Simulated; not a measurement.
`BO[SiH2]C#C` + PH₃ → `C#C[SiH2]P` + `BO`  (ligand exchange at the Si–O bond)

Gas-phase electronic energies from the program, PBE0-D4/def2-TZVP geometries. CBS: MP2 limit from def2 TZ/QZ plus the TZ coupled-cluster correction, frozen cores. This one scheme is used for every species. DFT in def2-TZVPP. Each species was taken in one conformer, which may not be the lowest.

CCSD(T)/CBS gives +15.6 kcal/mol.

(1) Another level gave +17.4 kcal/mol. Which?
A. MP2/def2-TZVPP
B. CAM-B3LYP-D4/def2-TZVPP
C. PBE-D4/def2-TZVPP
D. r2SCAN/def2-TZVPP

Largest T1 diagnostic among the species: 0.014.

Results:

(1) B. CAM-B3LYP-D4 17.4, MP2/def2-TZVPP 15.9, r2SCAN 14.2, PBE-D4 10.4 kcal/mol.

Leaving LDA and LC-ωPBE aside and taking each functional with its dispersion term where it has one, the values, not all of them listed here, spread over 7.6 kcal/mol, from revPBE-D4 to BHLYP-D4. From BLYP to BHLYP (50 % exact exchange), in def2-TZVPP and without D4, ΔE moves by +3.2 kcal/mol. In def2-TZVPP, CCSD(T) changes the Hartree–Fock value by −5.7 kcal/mol (the triples alone add −1.0 kcal/mol) and MP2 changes it by −5.8 kcal/mol.

CCSD(T)/CBS has its own doubt, a few kJ/mol and more with outer-core shells, so smaller differences from it don't rank the levels.

Wall times of runs on species here (4 to 10 atoms): revPBE-D4/def2-TZVPP single point (4 runs), 0.55 to 2.8 s each; PBE0-D4/def2-TZVP vibrational analysis (4 runs), 8.5 s to 2.7 min each. They ran on 2 threads of Arm Neoverse V1 or Intel Xeon Platinum 8488C (where recorded). Some hosts were shared, so the times are rough. The program was a development build.
